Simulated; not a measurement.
`BBCC` + `O[SiH3]` → `BB[SiH2]O` + `CC`  (formal exchange of groups at a B–C bond)

Calculated with an electronic-structure code (gas phase, PBE0-D4/def2-TZVP geometries, no zero-point term in ΔE). CBS: MP2 limit from def2 TZ/QZ plus the TZ coupled-cluster correction, frozen cores. This one scheme is used for every species. Functionals use def2-TZVPP. Each species was taken in one conformer, which may not be the lowest. Close contacts that the SMILES don't draw, and that count in the energies: H···B 1.34 Å in `BB[SiH2]O`.

```json
{"level": "CAM-B3LYP-D4", "ΔE (kcal/mol)": "1.1", "difference from CCSD(T)/CBS": "5.1"}
{"level": "ωB97M-V", "ΔE (kcal/mol)": "-3.4", "difference from CCSD(T)/CBS": "0.6"}
{"level": "PBE-QIDH", "ΔE (kcal/mol)": "-4.9", "difference from CCSD(T)/CBS": "-0.9"}
{"level": "PBE", "ΔE (kcal/mol)": "-9.5", "difference from CCSD(T)/CBS": "-5.5"}
{"level": "r2SCANh", "ΔE (kcal/mol)": "-6.0", "difference from CCSD(T)/CBS": "-2.0"}
{"level": "LC-ωPBE", "ΔE (kcal/mol)": "-3.8", "difference from CCSD(T)/CBS": "0.2"}
{"level": "RPA@PBE/def2-TZVPP", "ΔE (kcal/mol)": "-1.0", "difference from CCSD(T)/CBS": "3.0"}
{"level": "CCSD/def2-SVP", "ΔE (kcal/mol)": "3.2", "difference from CCSD(T)/CBS": "7.2"}
{"level": "CCSD(T)/def2-TZVPP", "ΔE (kcal/mol)": "-2.8", "difference from CCSD(T)/CBS": "1.2"}
{"level": "HF/def2-QZVPP", "ΔE (kcal/mol)": "17.5", "difference from CCSD(T)/CBS": "21.5"}
{"level": "CCSD(T)/CBS", "ΔE (kcal/mol)": "-4.0", "difference from CCSD(T)/CBS": "0"}
```

Largest T1 diagnostic among the species: 0.012.

At CCSD(T), def2-SVP lies +4.6 kcal/mol from the extrapolated value and def2-TZVPP +1.2 kcal/mol. From r2SCAN to r2SCAN0 (25 % exact exchange), in def2-TZVPP and without D4, ΔE moves by +1.6 kcal/mol. Leaving LDA and LC-ωPBE aside and taking each functional with its dispersion term where it has one, the values, not all of them listed here, spread over 14.4 kcal/mol, from PBE-D4 to BHLYP-D4. LDA lies −6.1 kcal/mol from PBE without D4.

CCSD(T)/CBS has its own doubt, a few kJ/mol and more with outer-core shells, so smaller differences from it don't rank the levels.

Wall-clock times of runs on species here (6 to 12 atoms): CCSD(T)/def2-SVP single point (4 runs), 0.4 to 3.8 s each; BHLYP-D4/def2-TZVPP single point (4 runs), 0.65 to 3.1 s each; LC-wPBE/def2-TZVPP single point (2 runs), 2.7 to 2.9 s each; wB97M-V/def2-TZVPP single point (4 runs), 3.8 to 12 s each; PBE0-D4/def2-TZVP relaxation (4 runs), 2.7 to 52 s each; CCSD(T)/def2-QZVPP single point, 4.8 min. They ran on 2 threads of Arm Neoverse V2 or Intel Xeon Platinum 8375C (where recorded). Some hosts were shared, and the program was a development build.
